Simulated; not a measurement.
`BOCO[SiH3]` + `OC(F)(F)F` → `FC(F)(F)O[SiH3]` + `BOCO`  (ligand exchange at the Si–O bond)

Calculated with an electronic-structure code (gas phase, PBE0-D4/def2-TZVP geometries, no zero-point term in ΔE). CCSD(T)/CBS adds triple-zeta CCSD(T) − MP2 to the extrapolated MP2 energy (def2 sets, frozen cores). DFT in def2-TZVPP. One conformer a species, not always the lowest.

```
          species  PBE energy (Eh)
     `BOCO[SiH3]`       -506.83371
      `OC(F)(F)F`       -413.26381
`FC(F)(F)O[SiH3]`       -703.83759
           `BOCO`       -216.26078
```

Question: Work out ΔE.

Answer: ΔE = (-703.83759) + (-216.26078) − (-506.83371) − (-413.26381) = -0.00085 Eh = -2.2 kJ/mol. CCSD(T)/CBS gives -1.5 kJ/mol.

Largest T1 diagnostic among the species: 0.013.

Leaving LDA and LC-ωPBE aside and taking each functional with its dispersion term where it has one, the values, not all of them listed here, spread over 2.3 kJ/mol, from ωB97X-V to B97M-V.

Wall times of runs on species here: PBE0-D4/def2-TZVP vibrational analysis (4 runs), 60 s to 3.2 min each. They ran on 2 to 4 threads of Arm Neoverse V1 or Intel Xeon Platinum 8375C (where recorded). Some shared hosts; development build.
